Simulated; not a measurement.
Species: Cm IV. Configuration: [Rn] 5f7. All-electron calculation, scalar-relativistic Kohn-Sham, PBE, spin-unpolarised, spherical densities, finite nucleus; Fermi nuclear charge, rms radius 5.8153 fm. Program: a radial shooting solver on a logarithmic mesh with Libxc functionals.

Unscreened Slater integrals over Kohn-Sham orbitals (eV).

F0(5f,5f): 20.686
F2(5f,5f): 10.236
F4(5f,5f): 6.6616
F6(5f,5f): 4.8818
F0(5f,6p): 16.657
F2(5f,6p): 7.4487
G2(5f,6p): 4.9743
G4(5f,6p): 3.6664
F0(5f,6s): 19.120
G3(5f,6s): 6.0816
F0(5f,5d): 24.255
F2(5f,5d): 11.470
F4(5f,5d): 7.3817
G1(5f,5d): 13.614
G3(5f,5d): 8.4097
G5(5f,5d): 6.0015
F0(6p,6p): 14.835
F2(6p,6p): 8.1406
F0(6p,6s): 16.198
G1(6p,6s): 10.048
F0(6p,5d): 18.103
F2(6p,5d): 5.9883
G1(6p,5d): 1.7206
G3(6p,5d): 1.6514
F0(6s,6s): 18.237
F0(6s,5d): 21.473
G2(6s,5d): 3.6786
F0(5d,5d): 30.391
F2(5d,5d): 16.091
F4(5d,5d): 10.975

Derived for the open shells (J is the average intra-shell exchange parameter used in DFT+U). 5f: F4/F2 = 0.651, F6/F2 = 0.477, J = (286 F2 + 195 F4 + 250 F6)/6435 = 0.8465 eV.

Timing: the calculation behind this took 0.23 s (wall time) on one thread (processor not recorded).
